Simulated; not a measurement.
Task: Ionisation of the mendelevium ion Md+, [Rn] 5f13 7s1, to [Rn] 5f13 as the strength of local exchange is varied. Calculated with a radial shooting solver on a logarithmic mesh with Libxc functionals: Dirac Kohn-Sham, Slater X-alpha exchange (alpha = 2/3 is LDA exchange), no correlation, spin-unpolarised, spherical densities, point nucleus; open shells fill j = l - 1/2 first.

| alpha | E(Md+) (hartree) | exchange (hartree) | IE (eV) | -e of the level emptied (eV) | <r> of it (bohr) |
|---|---|---|---|---|---|
| 0.667 | -35829.6691 | -544.2632 | 12.118 | 9.062 (7s1/2) | 3.478 |
| 0.68 | -35840.2786 | -555.0474 | 12.192 | 9.136 (7s1/2) | 3.468 |
| 0.733 | -35883.5677 | -599.0828 | 12.498 | 9.441 (7s1/2) | 3.427 |
| 0.859 | -35986.7058 | -704.2161 | 13.244 | 10.190 (7s1/2) | 3.335 |
| 0.866 | -35992.4449 | -710.0751 | 13.286 | 10.232 (7s1/2) | 3.330 |
| 0.935 | -36049.0686 | -767.9322 | 13.706 | 10.657 (7s1/2) | 3.281 |
| ? | -36119.7753 | -840.3061 | 14.239 | 11.199 (7s1/2) | 3.223 |

Which alpha was used in the last row?

Result: alpha = 1.021. NIST Atomic Spectra Database: 12.4 +/- 0.4 eV (semi-empirical). The Delta-SCF value meets it near alpha = 0.72. Spin polarisation and multiplet splitting are left out, so open shells lie too high by an amount that depends on their filling.

Beside tabulated values, note that spin-unpolarised runs miss the spin-polarisation part of the exchange energy of open shells.

Run times: 14 timed runs behind this needed 0.15 to 0.17 s of wall time each (median 0.17 s), on one thread (processor not recorded).
